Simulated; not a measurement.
Reactions of CF₃GeN (`N#[C][Ge]([F])([F])[F]`).

Calculated with an electronic-structure code (gas phase, PBE0-D4/def2-TZVP geometries, no zero-point term in ΔE). CBS: MP2 limit from def2 TZ/QZ plus the TZ coupled-cluster correction, frozen cores. This one scheme is used for every species. DFT in def2-TZVPP. def2 core potentials past Kr. For Ge, Sn outer-core shells are correlated without core-valence functions, which leaves a few kJ/mol of doubt a bond. Scalar relativity is left out up to krypton. Each species was taken in one conformer, which may not be the lowest.

```json
{"reaction": "`N#[C][Ge]([F])([F])[F]` + CH₃OH → `C[O][Ge]([F])([F])[F]` + `C#N`", "CCSD(T)/CBS(def2) (kcal/mol)": "-11.6"}
{"reaction": "`N#[C][Ge]([F])([F])[F]` + `N=C(Cl)CO` → `N#[C][Ge]([F])([F])[Cl]` + `N=C(F)CO`", "CCSD(T)/CBS(def2) (kcal/mol)": "?"}
{"reaction": "`N#[C][Ge]([F])([F])[F]` + `C#[C][SnH2][CH3]` → `C#[C][Ge]([F])([F])[F]` + `[CH3][SnH2][C]#N`", "CCSD(T)/CBS(def2) (kcal/mol)": "-9.6"}
{"reaction": "`N#[C][Ge]([F])([F])[F]` + `CCCC(C)(C)C` → `C[C](C)(C)[Ge]([F])([F])[F]` + `CCCC#N`", "CCSD(T)/CBS(def2) (kcal/mol)": "-13.1"}
{"reaction": "`N#[C][Ge]([F])([F])[F]` + H₂ → `N#[C][GeH]([F])[F]` + H–F", "CCSD(T)/CBS(def2) (kcal/mol)": "6.3"}
{"reaction": "`N#[C][Ge]([F])([F])[F]` + `CNC` → `C[N](C)[Ge]([F])([F])[F]` + `C#N`", "CCSD(T)/CBS(def2) (kcal/mol)": "?"}
```

Fill in the missing values. (An estimate is asked.)

Computed: `N#[C][Ge]([F])([F])[F]` + `N=C(Cl)CO` → `N#[C][Ge]([F])([F])[Cl]` + `N=C(F)CO`: +0.2 kcal/mol; `N#[C][Ge]([F])([F])[F]` + `CNC` → `C[N](C)[Ge]([F])([F])[F]` + `C#N`: -9.9 kcal/mol.

Largest T1 diagnostic: 0.014, for `C#N`.

Wall times of runs on species here (2 to 23 atoms): PBE0-D4/def2-TZVPP single point (18 runs), 0.05 to 24 s each on 2 to 4 threads, plus one NVIDIA H100 GPU for 3 of the runs; PBE0-D4/def2-TZVP vibrational analysis (14 runs), 0.15 s to 2.9 min each on 2 to 4 threads, plus one NVIDIA H100 GPU for one of the runs. They ran on various AMD EPYC, Arm Neoverse and Intel Xeon processors (where recorded). Some hosts and some GPUs were shared with other jobs. The program was a development build.
